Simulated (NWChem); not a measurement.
Molecule: Al₂H₆O₂; SMILES of its parts [AlH2][OH].[AlH2][OH]

```xyz
10

Al     0.0000    -1.4381     0.0000
Al     0.0000     1.4381     0.0000
O      1.2255     0.0000     0.0724
H      2.0617     0.0000    -0.4238
H     -0.1918    -2.2002     1.3926
H      0.1918    -2.2002    -1.3926
O     -1.2255     0.0000    -0.0724
H     -2.0617     0.0000     0.4238
H     -0.1918     2.2002     1.3926
H      0.1918     2.2002    -1.3926
```
Atoms are numbered in this order, from 1.

Computed with NWChem. Geometry: optimised at PBE-D3(BJ)/def2-SVP. Level B3LYP/def2-SVP: single points from the atomic guess with DIIS by default; each run changes one setting, and all converged runs end within 0.3 mHa of each other. cgmin counts macro-iterations, each dearer than a DIIS step. NWChem's automatic level shift, which a small gap switches on, acted in some of these runs.

Q: Which setting needs the most SCF iterations, or fails (core-Hamiltonian guess; quadratically convergent solver (cgmin); defaults; no level shifting; level shift of 0.5 Ha throughout; DIIS on 3 Fock matrices)?

A: core-Hamiltonian guess, with 35 against 6 for the defaults.
```csv
setting,SCF iterations
defaults,6
no level shifting,6
DIIS on 3 Fock matrices,7
level shift of 0.5 Ha throughout,10
quadratically convergent solver (cgmin),4
core-Hamiltonian guess,35
```
